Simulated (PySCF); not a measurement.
Highest harmonic wavenumber (cm⁻¹) of eight compounds of closed-shell metals: PBE-D3(BJ) beside B3LYP-D3(BJ), computed with PySCF for isolated molecules in the bases named; differences from unrounded values. The eight are the first of their class met in an unordered collection, after screening for sound electronic states; none was chosen by its value. Each level has its own optimised geometry.

| molecule | basis | B3LYP-D3(BJ) |
|---|---|---|
| AlH5OP2, SMILES [OH][Al]([PH2])[PH2] | def2-SVP | 3925 |
| Al(Cl)(OH)(SMe) (CH4AlClOS), SMILES C[S][Al]([OH])[Cl] | def2-SVP | 3927 |
| Ga(F)(OH)2(SH2) (FGaH4O2S), SMILES S.[OH][Ga]([F])[OH] (of its parts, which are bonded in the computed structure), neutral, multiplicity 1 | def2-SVP | 3849 |
| Al(F)(vinyl)2 (C4H6AlF), SMILES C=[CH][Al]([F])[CH]=C | def2-SVP | 3184 |
| Al(Me)(SH)2 (CH5AlS2), SMILES [CH3][Al]([SH])[SH] | def2-SVP | 3122 |
| Al(Me)(NHMe)(OH) (C₂H₈AlNO), SMILES C[NH][Al]([CH3])[OH] | def2-SVP | 3937 |
| Ga(OH)3(NH3) (GaH6NO3), SMILES N.[OH][Ga]([OH])[OH] (of its parts, which are bonded in the computed structure), neutral, multiplicity 1 | def2-SVP | 3856 |
| Al2(mu-F)2(F)4 (Al₂F₆), SMILES [F][Al]([F])[F].[Al]([F])([F])[F] (of the two monomers; the molecule is their bridged dimer), neutral, multiplicity 1 | def2-SVP | 1009 |

Question: Estimate the PBE-D3(BJ) values and say how PBE-D3(BJ) differs from B3LYP-D3(BJ) over the set. (The exact figures need the calculation; the answer reports its results.)

Answer: 
```tsv
molecule	PBE-D3(BJ)	difference
AlH5OP2, SMILES [OH][Al]([PH2])[PH2]	3811	-114
Al(Cl)(OH)(SMe) (CH4AlClOS), SMILES C[S][Al]([OH])[Cl]	3816	-111
Ga(F)(OH)2(SH2) (FGaH4O2S), SMILES S.[OH][Ga]([F])[OH] (of its parts, which are bonded in the computed structure), neutral, multiplicity 1	3738	-112
Al(F)(vinyl)2 (C4H6AlF), SMILES C=[CH][Al]([F])[CH]=C	3118	-66
Al(Me)(SH)2 (CH5AlS2), SMILES [CH3][Al]([SH])[SH]	3080	-43
Al(Me)(NHMe)(OH) (C₂H₈AlNO), SMILES C[NH][Al]([CH3])[OH]	3824	-113
Ga(OH)3(NH3) (GaH6NO3), SMILES N.[OH][Ga]([OH])[OH] (of its parts, which are bonded in the computed structure), neutral, multiplicity 1	3745	-111
Al2(mu-F)2(F)4 (Al₂F₆), SMILES [F][Al]([F])[F].[Al]([F])([F])[F] (of the two monomers; the molecule is their bridged dimer), neutral, multiplicity 1	981	-28
```
PBE-D3(BJ) lies below B3LYP-D3(BJ) in 8 and above it in 0 of the eight; the mean signed difference is -87 and the largest -114 cm⁻¹.
